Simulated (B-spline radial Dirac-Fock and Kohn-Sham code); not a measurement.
## Elastic scattering of 1 keV electrons by the No atom

The computed values come from an atomic code on a B-spline grid: relativistic (Dirac) partial waves in the static field of the Dirac-Fock atom with Furness-McCarthy exchange, without polarisation or absorption potentials.

Input file task.json (cfg lists n, l and occupation; rrms is the nuclear radius in fm):

```json
{"items": [{
  "Z": 102,
  "q": 0,
  "cfg": [[1, 0, 2], [2, 0, 2], [2, 1, 6], [3, 0, 2], [3, 1, 6], [3, 2, 10], [4, 0, 2], [4, 1, 6], [4, 2, 10], [4, 3, 14], [5, 0, 2], [5, 1, 6], [5, 2, 10], [5, 3, 14], [6, 0, 2], [6, 1, 6], [7, 0, 2]],
  "A": 259,
  "rrms": 5.8989,
  "do": "elastic",
  "energies": [[1000, 0]],
  "theta": [0, 1, 2, 3, 5, 7, 10, 15, 20, 25, 30, 40, 50, 60, 70, 80, 90, 100, 110, 120, 130, 140, 150, 160, 170, 180]
}]}
```

Command: `python xray2_run.py task.json out`

```csv
θ (°),dσ/dΩ (a₀²/sr),Sherman function
0,234,0.000
1,221,0.000
2,189,0.000
3,149,0.000
5,81.4,0.001
7,43.7,0.002
10,19.3,0.004
15,6.23,0.004
20,2.66,-0.009
25,1.42,-0.037
30,0.814,-0.061
40,0.453,0.037
50,0.431,0.149
60,0.207,0.176
70,0.0307,-0.549
80,0.173,-0.152
90,0.332,0.018
100,0.195,0.126
110,0.0149,-0.036
120,0.136,-0.300
130,0.352,-0.153
140,0.258,-0.128
150,0.0162,-0.333
160,0.181,0.039
170,0.777,0.007
180,1.12,0.000
```

Question: What integrated cross sections go with this distribution?

Answer: The total elastic cross section is 11.4 a₀², the first transport cross section 2.77 a₀² and the second, weighted with (3/2) sin²θ, 2.98 a₀². The mean deflection is ⟨1 − cos θ⟩ = 0.242, and 11 % of the collisions scatter beyond 90°.

On this grid of angles the cross section has minima near 70°, 110°, 150°, from interference among the few low partial waves with large phase shifts.
